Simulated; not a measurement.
The curium ion Cm2+, configuration [Rn] 5f8.

All-electron calculation, Dirac Kohn-Sham, PBE, spin-unpolarised, spherical densities, point nucleus; open shells are shared between the two j in proportion to 2j + 1. Program: a radial shooting solver on a logarithmic mesh with Libxc functionals.

Energy parts (eV):
part                       energy
total                  -853507.35
kinetic                1074933.10
electron-nucleus      -2229377.61
Hartree                 315046.55
exchange-correlation    -14109.39

Orbitals (lengths in bohr, moments of r in powers of bohr):
| orbital | occ. | eigenvalue (eV) | <r> | <1/r> | <r^4> | small-component weight |
|---|---|---|---|---|---|---|
| 1s1/2 | 2 | -128652.1 | 0.01278 | 133.4 | 1.549e-07 | 1.41e-01 |
| 2s1/2 | 2 | -24431.09 | 0.05281 | 34.02 | 0.00002057 | 3.36e-02 |
| 2p1/2 | 2 | -23579.83 | 0.04253 | 33.86 | 0.00001163 | 3.37e-02 |
| 2p3/2 | 4 | -18835.14 | 0.05333 | 23.94 | 0.00002369 | 2.79e-02 |
| 3s1/2 | 2 | -6259.574 | 0.1378 | 12.30 | 0.0007309 | 1.16e-02 |
| 3p1/2 | 2 | -5874.595 | 0.1292 | 12.17 | 0.0006159 | 1.15e-02 |
| 3p3/2 | 4 | -4768.934 | 0.1486 | 9.546 | 0.001033 | 9.84e-03 |
| 3d3/2 | 4 | -4173.789 | 0.1278 | 9.450 | 0.0006461 | 9.74e-03 |
| 3d5/2 | 6 | -3955.331 | 0.1334 | 8.946 | 0.0007470 | 9.33e-03 |
| 4s1/2 | 2 | -1643.422 | 0.2984 | 5.272 | 0.01452 | 4.28e-03 |
| 4p1/2 | 2 | -1468.163 | 0.2961 | 5.152 | 0.01464 | 4.17e-03 |
| 4p3/2 | 4 | -1173.729 | 0.3337 | 4.251 | 0.02327 | 3.52e-03 |
| 4d3/2 | 4 | -899.2221 | 0.3287 | 4.075 | 0.02380 | 3.30e-03 |
| 4d5/2 | 6 | -845.9491 | 0.3397 | 3.898 | 0.02696 | 3.15e-03 |
| 4f5/2 | 6 | -484.5081 | 0.3250 | 3.647 | 0.02669 | 2.81e-03 |
| 4f7/2 | 8 | -470.1262 | 0.3304 | 3.580 | 0.02833 | 2.75e-03 |
| 5s1/2 | 2 | -381.0776 | 0.6138 | 2.368 | 0.2483 | 1.43e-03 |
| 5p1/2 | 2 | -310.9897 | 0.6355 | 2.253 | 0.2930 | 1.33e-03 |
| 5p3/2 | 4 | -237.7945 | 0.7155 | 1.912 | 0.4713 | 1.10e-03 |
| 5d3/2 | 4 | -135.9504 | 0.7914 | 1.691 | 0.7635 | 8.89e-04 |
| 5d5/2 | 6 | -125.0692 | 0.8194 | 1.622 | 0.8801 | 8.37e-04 |
| 5f5/2 | 3.42857 | -17.4295 | 1.252 | 1.077 | 8.612 | 4.01e-04 |
| 5f7/2 | 4.57143 | -16.1129 | 1.298 | 1.043 | 10.29 | 3.79e-04 |
| 6s1/2 | 2 | -66.2168 | 1.359 | 0.9863 | 6.149 | 3.43e-04 |
| 6p1/2 | 2 | -45.8736 | 1.520 | 0.8707 | 10.08 | 2.72e-04 |
| 6p3/2 | 4 | -34.4556 | 1.775 | 0.7252 | 19.00 | 1.97e-04 |

The highest occupied level is 5f7/2 at -16.113 eV. Summed over all electrons, <r^2> = 55.65 bohr^2, which gives a Langevin (diamagnetic) susceptibility term of -44.1 x 10^-6 cm^3/mol. For comparison, the ionisation energy in NIST's Atomic Spectra Database is 20.1 eV (semi-empirical). In exact Kohn-Sham theory the highest level is minus the ionisation energy, but local and semilocal functionals leave it too shallow, through self-interaction and a potential that decays too fast; potentials with the right tail come closer. The density falls to 0.001 e/bohr^3 at r = 3.68 bohr.

Beside tabulated values, note that spin-unpolarised runs miss the spin-polarisation part of the exchange energy of open shells.

Time and hardware: the run behind this took 0.24 s of wall time on one thread (processor not recorded).
